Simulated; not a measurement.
Species: Te2.25+. Configuration: [Kr] 4d10 5s2 5p(up 1.75, down 0) (fractional occupations, a model configuration). All-electron calculation, scalar-relativistic Kohn-Sham, PBE, spin-polarised, spherical densities, point nucleus. Program: a radial shooting solver on a logarithmic mesh with Libxc functionals.

Unscreened Slater integrals over Kohn-Sham orbitals (cm^-1). They are taken over the spin-up orbitals.

integral,value
"F0(5p,5p)",85786
"F2(5p,5p)",46703
"F0(5p,5s)",92062
"G1(5p,5s)",61406
"F0(5p,4d)",106770
"F2(5p,4d)",30055
"G1(5p,4d)",9825.9
"G3(5p,4d)",8995.1
"F0(5p,4p)",108640
"F2(5p,4p)",25355
"G0(5p,4p)",4935.0
"G2(5p,4p)",6326.0
"F0(5s,5s)",100520
"F0(5s,4d)",122430
"G2(5s,4d)",15854
"F0(5s,4p)",125140
"G1(5s,4p)",8709.1
"F0(4d,4d)",204600
"F2(4d,4d)",103280
"F4(4d,4d)",68346
"F0(4d,4p)",220370
"F2(4d,4p)",111580
"G1(4d,4p)",141880
"G3(4d,4p)",87712
"F0(4p,4p)",240370
"F2(4p,4p)",126180

Derived for the open shells (J is the average intra-shell exchange parameter used in DFT+U). 5p: J = F2/5 = 9341 cm^-1.

The run behind this took 0.26 s of wall time on one thread (processor not recorded).
